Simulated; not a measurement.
Results at the PBE0-D4/def2-TZVP geometry: LUMO energy (ωB97M-V/def2-TZVPP) 1.30 eV; size of the dipole moment (PBE/def2-TZVPP) 0.42 D; HOMO–LUMO gap (PBE0/def2-TZVPP) 8.00 eV.

Each molecule was computed in one conformer, which needn't be the lowest.

(1) Which molecule gave them?
A. `OC(F)[SiH2]Br`
B. `F[SiH2]C[SiH2]F`
C. `F[SiH2]C(F)[SiH3]`
D. `C=C(C)[C](=N)[AlH2]`

## Answers

(1) C. The others give `OC(F)[SiH2]Br`: 1.64, 1.47, 8.15; `C=C(C)[C](=N)[AlH2]`: -0.41, 1.49, 4.60; `F[SiH2]C[SiH2]F`: 1.25, 0.50, 8.84.

Wall time of a run on species here: PBE0-D4/def2-TZVP vibrational analysis, 99 s. It ran on 4 threads of AMD EPYC 9B14. Shared host; development build.
